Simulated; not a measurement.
**A basis-limit estimate, worked out**

An elementary step of C$_{2}$H$_{8}$SSi, singlet (C₂H₆Si (C[Si]C) + H₂S → C₂H₈SSi (C[SiH](C)S); bonds formed: Si1–H4; dative contacts that become bonds: Si1–S5; bonds broken: H4–S5). “Start” is the structure reached by relaxing down from the saddle towards the reactants; PBE0-D4/def2-TZVP structures. The saddle:

```xyz
12
angstrom
Si -0.4805 0.6789 0.4240
C 1.0319 0.0386 1.3716
C -1.2483 -0.9057 -0.2798
H 0.0969 1.9468 -0.8374
S 0.9731 1.2247 -1.7401
H 1.5380 -0.7934 0.8760
H 1.7559 0.8308 1.5754
H 0.6711 -0.3169 2.3451
H -1.7769 -1.3997 0.5456
H -0.5035 -1.6059 -0.6668
H -1.9910 -0.7004 -1.0536
H -0.0667 1.0020 -2.5598
```

Computed with an electronic-structure code (basis: def2-TZVPP and def2-QZVPP); correlated methods freeze the cores.

Energies in eV:

| quantity | saddle | start |
| --- | --- | --- |
| Hartree–Fock, triple zeta (X = 3) | -20866.73218 | -20867.30012 |
| Hartree–Fock, quadruple zeta (X = 4) | -20867.38501 | -20867.95299 |
| MP2 correlation, X = 3 | -18.49964 | -18.25905 |
| MP2 correlation, X = 4 | -19.78745 | -19.54230 |
| CCSD(T) correlation, X = 3 | -21.00681 | -20.77419 |

Work out the barrier at the basis limit: extrapolate Hartree–Fock as E(X) = E∞ + A exp(−7.88 √X) and the MP2 correlation as E(X) = E∞ + B X^−2.97 (the exponents that Neese and Valeev fitted for def2-TZVPP and QZVPP), then add CCSD(T) − MP2 in triple zeta.

Each step is linear, so take the differences first (saddle − start): Hartree–Fock 0.56794 (X = 3) and 0.56798 (X = 4); MP2 correlation -0.24059 and -0.24515; CCSD(T) correlation -0.23262.
Two points give E∞ = E(4) + w [E(4) − E(3)], with w = 1/(exp(7.88 (2 − √3)) − 1) = 0.1377 for Hartree–Fock and w = 1/((4/3)^2.97 − 1) = 0.7407 for the correlation.
Hartree–Fock: 0.56798 + 0.1377 × 0.00004 = 0.5680 eV.
MP2 correlation: -0.24515 + 0.7407 × (-0.00456) = -0.2485 eV.
CCSD(T) − MP2: -0.23262 − (-0.24059) = 0.0080 eV.
Sum: 0.5680 + (-0.2485) + 0.0080 = 0.3275 eV, or 7.55 kcal/mol. Plain CCSD(T) in triple zeta gives 0.3353 eV, so the larger basis shifts the result by -0.0078 eV.

T1 diagnostic: at most 0.014. The restricted Hartree–Fock reference is unstable towards an unrestricted one at one or more of these structures.

Losses and insertions of silylenes and their heavier kin drive the gas-phase chemistry of silicon and germanium vapour deposition.

For scale, one of the runs: CCSD(T)/def2-TZVPP, 258 basis functions (an equivalent command: `dft run in.yaml --threads 4`). The run took 110 s on 4 CPU threads (shared host), with 5.6 GiB of host memory at its peak.
